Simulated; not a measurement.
Someone proposes this structure and relaxes it. H7Si3 (intended: SMILES [SiH2][SiH2][SiH3]), flat 2D drawing taken as the geometry.

```xyz
10

Si    -2.5232    -0.0001     0.0000
Si    -0.2293    -0.0001     0.0000
Si     2.0646    -0.0001     0.0000
H     -3.2570     1.2709     0.0000
H     -3.2551    -1.2676     0.0000
H     -0.2293    -1.4809     0.0000
H     -0.2293     1.4781     0.0000
H      3.5294    -0.0001     0.0000
H      2.0646     1.4646     0.0000
H      2.0646    -1.4650     0.0000
```
Charge 0, spin multiplicity 2.

Q: Describe the outcome of relaxing it with B3LYP (VWN5)/def2-TZVP, unrestricted as run.

A: After 20 energy evaluations the energy has fallen by 74.9 kcal/mol and it ends as separated H4Si2 + H3Si (closest contact H6···H10 5.5 Å). Against the intended bonding: No longer counted as bonds: Si2–Si3 (2.29 → 7.05 Å). The end point (C2v): no bound minimum reached, the pieces drift apart (imaginary modes left, in cm⁻¹: 726i, 217i, 14i, 12i; the symmetry of the start may hold them in an orientation that does not bind).

Final geometry:
```xyz
10

Si    -4.3156     0.0005     0.0000
Si    -2.1816    -0.0003     0.0000
Si     4.8730    -0.0003     0.0000
H     -5.1023     1.2469     0.0000
H     -5.1027    -1.2457     0.0000
H     -1.3947    -1.2465     0.0000
H     -1.3943     1.2458     0.0000
H      6.3405    -0.0020     0.0000
H      4.1403     1.2714     0.0000
H      4.1374    -1.2702     0.0000
```

Another start of this set ends 54.9 kcal/mol lower at this level (the intended structure, SMILES [SiH2][SiH2][SiH3]; C1). At the end point <S²> = 0.75. Which piece holds the spin is not read from the run. Bonds are judged by distance (1.2 times the sum of covalent radii, 1.32 for bridging hydrogen, 1.5 where pieces are held stiffly; atoms across a flat four-ring of two O, N, S or halogen bridges, and doubly bridged s-block atoms, are not joined).
